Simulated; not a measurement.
Reactions of C2H5BClF (`BCC(F)Cl`).

Calculated with an electronic-structure code (gas phase, PBE0-D4/def2-TZVP geometries, no zero-point term in ΔE). CBS: MP2 limit from def2 TZ/QZ plus the TZ coupled-cluster correction, frozen cores. This one scheme is used for every species, atoms too. DFT in def2-TZVPP. Open shells (•) are unrestricted, without spin–orbit coupling. Spin–orbit coupling would lower the free atoms: a little for B, C, Cl, F. One conformer a species, not always the lowest. Close contacts that the SMILES don't draw, and that count in the energies: H···Al 1.99 Å in `B[NH][AlH][Cl]`.

```
                                                    reaction  MP2/CBS(def2) (kcal/mol)  PBE-D4 (kcal/mol)  r2SCAN-D4 (kcal/mol)  CCSD/CBS(def2) (kcal/mol)  CCSD(T)/CBS(def2) (kcal/mol)
               `BCC(F)Cl` + `C=C=CN` → `BNC=C=C` + `CC(F)Cl`                     -37.2              -37.2                 -37.1                      -36.5                         -36.9
                             `BCC(F)Cl` + H₂ → `BCCCl` + H–F                     -23.0              -17.9                 -17.2                      -22.6                         -21.8
`BCC(F)Cl` + `[NH2][AlH][Cl]` → `B[NH][AlH][Cl]` + `CC(F)Cl`                     -29.1              -30.4                 -30.3                      -28.0                         -29.0
             `BCC(F)Cl` + `C[SiH3]` → `C[SiH2]C(F)Cl` + `BC`                      -1.9               -2.8                  -2.2                       -1.4                          -1.7
             `BCC(F)Cl` + `[AlH3]` → `B[CH2][AlH2]` + `FCCl`                     -15.1              -16.2                 -15.6                      -14.1                         -14.5
               `BCC(F)Cl` + `CC(O)F` → `BOC(C)F` + `CC(F)Cl`                     -32.5              -31.8                 -32.5                      -32.3                         -32.5
                               `BCC(F)Cl` → `BCCl` + `[CH]F`                     101.0               97.9                  99.8                       93.0                          94.0
                           `BCC(F)Cl` + H₂ → `CC(F)Cl` + BH₃                      -2.2               -1.1                  -1.7                       -4.1                          -3.1
                    `BCC(F)Cl` → B• + 2 C• + Cl• + F• + 5 H•                     888.8              894.8                 878.9                      857.5                         870.2
```

Largest T1 diagnostic: 0.018, for `[CH]F`.

Wall times of runs on species here (2 to 11 atoms): PBE-D4/def2-TZVPP single point (20 runs), 0.1 to 11 s each; PBE0-D4/def2-TZVPP single point (20 runs), 0.05 to 10 s each; r2SCAN-D4/def2-TZVPP single point (20 runs), 0.2 to 15 s each; PBE0-D4/def2-TZVP relaxation (19 runs), 0.15 to 74 s each; CCSD(T)/def2-TZVPP single point (20 runs), 0.1 s to 9.9 min each; PBE0-D4/def2-TZVP vibrational analysis (17 runs), 0.15 s to 3.9 min each. They ran on 2 to 4 threads of various Arm Neoverse and Intel Xeon processors (where recorded). Some hosts were shared, and the program was a development build.
